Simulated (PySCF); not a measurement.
Au(pzH)Br, C3H4AuBrN2 (singlet state).
Bonds: Au1–N2, Au1–Br11, N2–C3, N2–N6, C3–C4, C4–C5, C5–N6. Hydrogens: H7 on C3; H8 on C4; H9 on C5; H10 on N6.

Method: PBE0-D3(BJ)/def2-SVP geometry optimisation, gas phase, def2 core potentials past Kr in PySCF; density fitting, grid level 1; the optimiser is geomeTRIC in internal coordinates, started from a GFN2-xTB structure with every atom displaced at random (about 0.03 Å).

At the end of the run (lengths in Å): C3–H7 1.087, C4–C5 1.383, Au1–Br11 2.374, C3–C4 1.404, C5–H9 1.088, C5–N6 1.345, Au1–N2 2.061, N2–C3–C4 110.1°, N2–Au1–Br11 179.7°, C3–C4–C5 104.9°, C4–C5–N6 106.8°, Au1–N2–C3–C4 180°, Au1–N2–N6–C5 180°, N2–C3–C4–C5 0°, H8–C4–C5–N6 180°, H8–C4–C3–N2 180°.

Question: These geometries were met on the way; a selection of coordinates is given. Order them by energy above the end point, lowest first.
A. C3–H7 1.086, C4–C5 1.381, Au1–Br11 2.370, C3–C4 1.406, C5–H9 1.089, C5–N6 1.344, Au1–N2 2.061, N2–C3–C4 109.8°, N2–Au1–Br11 178.8°, C3–C4–C5 105.1°, C4–C5–N6 106.4°, Au1–N2–C3–C4 -178°, Au1–N2–N6–C5 -179°, N2–C3–C4–C5 -5°, H8–C4–C5–N6 180°, H8–C4–C3–N2 180°
B. C3–H7 1.098, C4–C5 1.387, Au1–Br11 2.378, C3–C4 1.412, C5–H9 1.085, C5–N6 1.351, Au1–N2 2.067, N2–C3–C4 113.4°, N2–Au1–Br11 177.8°, C3–C4–C5 101.1°, C4–C5–N6 109.5°, Au1–N2–C3–C4 178°, Au1–N2–N6–C5 179°, N2–C3–C4–C5 3°, H8–C4–C5–N6 172°, H8–C4–C3–N2 -172°
C. C3–H7 1.004, C4–C5 1.322, Au1–Br11 2.323, C3–C4 1.454, C5–H9 1.121, C5–N6 1.314, Au1–N2 2.081, N2–C3–C4 104.6°, N2–Au1–Br11 175.5°, C3–C4–C5 107.2°, C4–C5–N6 107.0°, Au1–N2–C3–C4 -176°, Au1–N2–N6–C5 -179°, N2–C3–C4–C5 -8°, H8–C4–C5–N6 177°, H8–C4–C3–N2 -178°
D. C3–H7 1.090, C4–C5 1.385, Au1–Br11 2.375, C3–C4 1.403, C5–H9 1.086, C5–N6 1.348, Au1–N2 2.061, N2–C3–C4 110.0°, N2–Au1–Br11 179.4°, C3–C4–C5 104.9°, C4–C5–N6 106.7°, Au1–N2–C3–C4 179°, Au1–N2–N6–C5 180°, N2–C3–C4–C5 1°, H8–C4–C5–N6 178°, H8–C4–C3–N2 -178°

Answer: D (0.004 eV), A (0.031 eV), B (0.104 eV), C (0.557 eV).

| step | E above end (eV) | rms distance from the end, all atoms (Å) | largest force (eV/Å) | rms shift of all bonds from the end (Å) |
| --- | --- | --- | --- | --- |
| 5 | 0.004 | 0.024 | 0.166 | 0.001 |
| 4 | 0.031 | 0.031 | 0.757 | 0.002 |
| 2 | 0.104 | 0.068 | 1.655 | 0.005 |
| 0 | 0.557 | 0.068 | 6.546 | 0.041 |

Rows stand in the order of the answer.

Run time: the PBE0-D3(BJ)/def2-SVP geometry optimisation behind this (11 atoms in its input) took 65 s on one thread of AMD EPYC 9R45, with a peak memory of 0.65 GiB. The host was shared with other jobs, which can slow a run.
